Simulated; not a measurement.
Species: Rn+. Configuration: [Hg] 6p4 6d1 (not the ground configuration).

Method: scalar-relativistic Kohn-Sham, LDA (Slater exchange, Perdew-Wang correlation), spin-polarised, spherical densities, finite nucleus; open shells are filled with parallel spins first (spin-orbit coupling, left out, can overturn this in heavy ions); Fermi nuclear charge, rms radius 5.6915 fm; computed with a radial shooting solver on a logarithmic mesh with Libxc functionals.

Energy parts (hartree):
| part | energy |
|---|---|
| total | -23534.3212 |
| kinetic | 26959.0681 |
| electron-nucleus | -58997.7829 |
| Hartree | 8911.2690 |
| exchange-correlation | -406.8754 |

Orbitals (lengths in bohr, moments of r in powers of bohr; <r^-3> diverges for s and p1/2; r(90%) holds 90 % of the orbital's charge):
| orbital | occ. | eigenvalue (hartree) | <r^2> | <1/r> | <r^-3> | r(90%) |
|---|---|---|---|---|---|---|
| 1s up | 1 | -3619.429 | 0.0003157 | 109.1 | - | 0.0277 |
| 1s down | 1 | -3619.427 | 0.0003157 | 109.1 | - | 0.0277 |
| 2s up | 1 | -659.5988 | 0.004758 | 25.68 | - | 0.0986 |
| 2s down | 1 | -659.5976 | 0.004758 | 25.68 | - | 0.0986 |
| 2p up | 3 | -559.8808 | 0.004121 | 22.17 | 35820 | 0.0948 |
| 2p down | 3 | -559.8791 | 0.004121 | 22.17 | 35820 | 0.0948 |
| 3s up | 1 | -162.1165 | 0.03052 | 9.507 | - | 0.240 |
| 3s down | 1 | -162.1152 | 0.03052 | 9.507 | - | 0.240 |
| 3p up | 3 | -133.9066 | 0.03199 | 8.502 | 8460 | 0.248 |
| 3p down | 3 | -133.9052 | 0.03199 | 8.502 | 8460 | 0.248 |
| 3d up | 5 | -106.7611 | 0.02653 | 7.948 | 994.8 | 0.233 |
| 3d down | 5 | -106.7597 | 0.02653 | 7.948 | 994.8 | 0.233 |
| 4s up | 1 | -38.97295 | 0.1437 | 4.122 | - | 0.511 |
| 4s down | 1 | -38.97083 | 0.1437 | 4.122 | - | 0.511 |
| 4p up | 3 | -29.72969 | 0.1657 | 3.678 | 2141 | 0.552 |
| 4p down | 3 | -29.72743 | 0.1657 | 3.678 | 2141 | 0.552 |
| 4d up | 5 | -19.54997 | 0.1834 | 3.317 | 225.6 | 0.592 |
| 4d down | 5 | -19.54747 | 0.1834 | 3.317 | 225.6 | 0.592 |
| 4f up | 7 | -8.44658 | 0.1963 | 2.951 | 48.01 | 0.639 |
| 4f down | 7 | -8.44389 | 0.1963 | 2.952 | 48.02 | 0.639 |
| 5s up | 1 | -7.87842 | 0.6605 | 1.795 | - | 1.09 |
| 5s down | 1 | -7.87249 | 0.6603 | 1.795 | - | 1.09 |
| 5p up | 3 | -5.16751 | 0.8518 | 1.546 | 449.7 | 1.25 |
| 5p down | 3 | -5.16088 | 0.8505 | 1.547 | 450.0 | 1.25 |
| 5d up | 5 | -2.17223 | 1.324 | 1.223 | 34.73 | 1.59 |
| 5d down | 5 | -2.16013 | 1.312 | 1.227 | 34.96 | 1.58 |
| 6s up | 1 | -1.25876 | 3.698 | 0.7128 | - | 2.60 |
| 6s down | 1 | -1.21409 | 3.655 | 0.7192 | - | 2.59 |
| 6p up | 3 | -0.69713 | 5.903 | 0.5570 | 57.38 | 3.33 |
| 6p down | 1 | -0.64436 | 5.931 | 0.5585 | 58.14 | 3.35 |
| 6d up | 1 | -0.20966 | 17.52 | 0.3218 | 1.987 | 5.91 |
| 6d down | 0 | -0.17138 | 20.71 | 0.2988 | 1.620 | 6.50 |

The highest occupied level is 6d up at -5.705 eV. The electron density at the nucleus is 4.076e+06 e/bohr^3 (large components only). The spin density at the nucleus is -15.84 e/bohr^3 (1s -1.06, 2s 0.20, 3s 0.22, 4s 0.00, 5s -0.28, 6s -14.91). Spin moment in Bohr magnetons: 3.

Time and hardware: the calculation behind this needed 0.41 s (wall time) on one thread (processor not recorded).
